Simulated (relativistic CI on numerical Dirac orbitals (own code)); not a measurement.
# Md LXI: computed level list

Method of calculation: Dirac-Coulomb-Breit CI, separate exchange-only KLI orbitals for each configuration, model QED, unscaled Slater integrals (own radial code, finite nucleus).

Configurations in the expansion (outside the closed core [Ar] 3d10): 4s²4p⁶4d⁵, 4s²4p⁶4d⁴4f, 4s²4p⁵4d⁶, 4s4p⁶4d⁵4f, 4p⁶4d⁷, 4p⁵4d⁸, 4s²4p⁶4d³5s², 4s²4p⁶4d²4f5s², 4s4p⁶4d³4f5s². Double excitations out of closed p, d and f shells are left out; levels of such configurations are missing from the list, as are those of other unlisted configurations, and high levels can miss mixing partners.

The lowest level is 4s²4p⁶4d⁵ ²D5/2, with 28 % of that term; Hund's rules for 4s²4p⁶4d⁵ give ⁶S with J = 5/2, of which the calculation keeps J, while another term leads.

```
No.  Configuration  Term     J   E (Ry)    %  Landé g  Lifetime (s)
  1      4s²4p⁶4d⁵    ²D   5/2   0.0000   28    1.227              
  2      4s²4p⁶4d⁵    ⁶S   5/2   6.1650   29    1.317      1.11e-07
  3      4s²4p⁶4d⁵    ⁴G   7/2   6.7025   29    1.169      2.53e-07
  4      4s²4p⁶4d⁵    ⁴D   3/2   6.7922   37    1.112      1.23e-07
  5      4s²4p⁶4d⁵    ²H  11/2   6.7948   47    1.089              
  6      4s²4p⁶4d⁵    ²G   9/2   7.0533   37    1.126      1.47e-04
  7      4s²4p⁶4d⁵    ²D   5/2   7.2490   41    1.120      9.15e-06
  8      4s²4p⁶4d⁵    ²F   7/2   7.4322   40    1.055      6.01e-06
  9      4s²4p⁶4d⁵    ²S   1/2   7.4814   37    1.705      3.71e-05
 10      4s²4p⁶4d⁵    ²D   3/2   8.3258   67    0.811      2.17e-06
 11      4s²4p⁶4d⁵    ⁶S   5/2  12.7979   40    1.341      6.04e-08
 12      4s²4p⁶4d⁵    ⁴D   7/2  13.2479   52    1.207      1.03e-07
 13      4s²4p⁶4d⁵    ⁴G  11/2  13.2896   51    1.093      1.54e-07
 14      4s²4p⁶4d⁵    ⁴G   9/2  13.3744   66    1.142      1.54e-07
 15      4s²4p⁶4d⁵    ²I  13/2  13.5610  100    1.067      7.91e-07
 16      4s²4p⁶4d⁵    ⁴D   1/2  13.5899   79    0.406      8.20e-08
 17      4s²4p⁶4d⁵    ⁴P   3/2  13.6664   54    1.155      6.58e-08
 18      4s²4p⁶4d⁵    ²F   5/2  13.7126   42    1.021      1.13e-07
 19      4s²4p⁶4d⁵    ²H   9/2  13.9782   53    1.100      1.06e-07
 20      4s²4p⁶4d⁵    ²G   7/2  14.1000   61    0.983      3.23e-07
 21      4s²4p⁶4d⁵    ⁴F   5/2  14.1630   66    1.051      9.44e-08
 22      4s²4p⁶4d⁵    ²D   3/2  14.1834   81    0.865      2.47e-07
 23      4s²4p⁶4d⁵    ⁴P   1/2  14.4820   51    1.734      1.39e-07
 24      4s²4p⁶4d⁵    ²G   7/2  14.5067   49    1.026      2.01e-07
 25      4s²4p⁶4d⁵    ²G   9/2  14.9139   82    1.102      3.71e-07
 26      4s²4p⁶4d⁵    ²P   3/2  15.5893   74    1.177      3.56e-07
 27      4s²4p⁶4d⁵    ²D   5/2  15.8183   83    1.174      2.40e-07
 28      4s²4p⁶4d⁵    ⁴P   5/2  19.9825   32    1.263      4.32e-08
 29      4s²4p⁶4d⁵    ²F   7/2  20.4512   28    1.178      6.19e-08
 30      4s²4p⁶4d⁵    ²H  11/2  20.5459   53    1.074      8.20e-08
 31      4s²4p⁶4d⁵    ⁴D   3/2  20.5655   33    1.030      5.00e-08
 32      4s²4p⁶4d⁵    ²G   9/2  20.8447   47    1.117      8.67e-08
 33      4s²4p⁶4d⁵    ²D   5/2  21.0683   54    1.110      8.12e-08
 34      4s²4p⁶4d⁵    ²G   7/2  21.2157   47    1.027      8.59e-08
 35      4s²4p⁶4d⁵    ²S   1/2  21.4727   40    1.452      8.53e-08
 36      4s²4p⁶4d⁵    ²D   3/2  22.2679   73    0.846      7.33e-08
 37    4s²4p⁶4d⁴4f   ⁴G°   5/2  22.9143   29    0.836      1.47e-10
 38    4s²4p⁶4d⁴4f   ²F°   7/2  25.3831   15    1.172      1.21e-11
 39      4s²4p⁵4d⁶   ⁴G°  11/2  26.1590   44    1.257      3.83e-11
 40      4s²4p⁵4d⁶   ²D°   5/2  26.5163   31    1.237      3.46e-11
 41      4s²4p⁵4d⁶   ⁴F°   9/2  26.7162   39    1.238      3.45e-11
 42      4s²4p⁵4d⁶   ⁴D°   7/2  26.9485   30    1.232      3.38e-12
 43      4s²4p⁵4d⁶   ²P°   1/2  27.1786   42    1.115      3.50e-11
 44      4s²4p⁶4d⁵    ²D   5/2  27.5591   34    1.166      3.92e-08
 45      4s²4p⁵4d⁶   ⁴D°   7/2  27.7299   27    1.198      3.33e-12
 46      4s²4p⁵4d⁶   ²D°   5/2  27.7507   17    1.170      1.74e-12
 47      4s²4p⁵4d⁶   ²P°   3/2  27.9246   19    1.374      1.80e-12
 48      4s²4p⁵4d⁶   ²P°   3/2  28.2030   36    1.319      2.93e-11
 49    4s²4p⁶4d⁴4f   ⁶H°   5/2  29.1618   24    0.912      2.43e-11
 50    4s²4p⁶4d⁴4f   ⁶H°   7/2  29.2865   25    0.939      1.08e-10
 51    4s²4p⁶4d⁴4f   ⁴F°   3/2  29.3295   39    0.605      1.63e-10
 52    4s²4p⁶4d⁴4f   ²I°  11/2  29.3959   28    0.947      1.34e-10
 53    4s²4p⁶4d⁴4f   ⁴I°   9/2  29.5668   25    0.928      1.11e-10
 54    4s²4p⁶4d⁴4f   ²G°   7/2  29.7960   23    1.004      7.13e-11
 55    4s²4p⁶4d⁴4f   ²F°   5/2  29.8291   29    0.969      2.62e-10
 56    4s²4p⁶4d⁴4f   ²K°  13/2  29.8551   28    0.982      2.31e-08
 57    4s²4p⁶4d⁴4f   ²H°   9/2  29.8696   27    1.031      1.71e-10
 58    4s²4p⁶4d⁴4f   ²D°   3/2  30.0525   23    1.081      4.75e-11
 59    4s²4p⁶4d⁴4f   ⁴P°   1/2  30.1649   28    1.592      5.97e-10
 60    4s²4p⁶4d⁴4f   ⁴H°   7/2  30.3254   24    0.945      5.94e-11
 61    4s²4p⁶4d⁴4f   ²H°   9/2  30.5431   22    1.036      2.55e-10
 62    4s²4p⁶4d⁴4f   ⁴G°   5/2  30.6973   27    0.913      1.00e-10
 63    4s²4p⁶4d⁴4f   ²I°  11/2  30.7740   23    1.019      8.10e-10
 64    4s²4p⁶4d⁴4f   ⁴F°   3/2  30.8360   33    0.781      6.57e-10
 65    4s²4p⁶4d⁴4f   ⁴D°   1/2  30.8823   45    0.194      1.21e-10
 66    4s²4p⁶4d⁴4f   ⁴G°   9/2  31.3641   22    1.240      1.27e-10
 67    4s²4p⁶4d⁴4f   ²D°   5/2  31.5964   16    1.238      2.23e-11
 68    4s²4p⁶4d⁴4f   ⁴D°   7/2  31.7176   18    1.128      1.59e-11
 69    4s²4p⁶4d⁴4f   ⁴I°  15/2  32.0063   30    1.099      4.66e-09
 70    4s²4p⁶4d⁴4f   ²H°  11/2  32.0107   27    1.072      2.34e-11
```

Energies count from the lowest computed level; ° marks odd parity; lifetimes are radiative, by E1, M1, E2, M2, E3 decay to levels of this space only; some are left blank where a channel outside the calculation adds to the decay or the decay crosses a small, uncertain gap.

The mean weight of the leading LS term, summed over parents, in these 70 levels is 40 %, and that of the leading jj configuration (from the same eigenvectors) 96 %, so jj coupling describes them better and the LS labels are nominal.

At this charge energies of transitions that change n are usually good to better than 1 %, and those within a shell (Δn = 0) to a few per cent.

LS names give the leading component of a level, which can be under half, so a name can repeat, a term be missing and a line seem to break the LS rules.

Cost: the run behind this needed 1.8 s on one thread of Arm Neoverse N1. The host was shared with other jobs, which can slow a run.
